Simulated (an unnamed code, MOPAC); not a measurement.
System: NaF (charge 0, singlet). SMILES: [F][Na]
Structure (B3LYP-D3(BJ)/def2-TZVP (unnamed code) minimum search):
```xyz
2

Na     0.0000     0.0000    -0.8672
F      0.0000     0.0000     1.0599
```
Charge 0, spin multiplicity 1.

Wanted: vertical electron affinity to the doublet, in eV. Terms: 6-31G* and kin with 6d, 5d where marked; each state is the SCF solution reached for its charge and spin; spin-orbit terms left out; open shells spin-unrestricted; non-relativistic. Ab initio and DFT rows: single points at B3LYP-D3(BJ) geometries (unnamed code). Semi-empirical rows: differences of heats of formation at the shared geometry for vertical values.

```csv
species,coefficient,"E at B3LYP/6-31G* (unnamed code), Eh","E at wB97X-V/def2-TZVPD (unnamed code), Eh","heat of formation at PM3 (MOPAC), kcal/mol"
"charge -1, doublet",-1,-262.17305,-262.16923,-64.75
"charge 0, singlet",+1,-262.15717,-262.15315,-64.37
```

 1 Eh = 27.2114 eV and 1 eV = 23.0605 kcal/mol.

Question: Work the quantity out at each level.

Answer: 
- B3LYP/6-31G*: the sum of coefficient times E is 0.01588 Eh, or 0.432 eV. Result: 0.43 eV.
- wB97X-V/def2-TZVPD: the sum of coefficient times E is 0.01608 Eh, or 0.438 eV. Result: 0.44 eV.
- PM3: the sum of coefficient times heat of formation is 0.38 kcal/mol, or 0.02 eV.
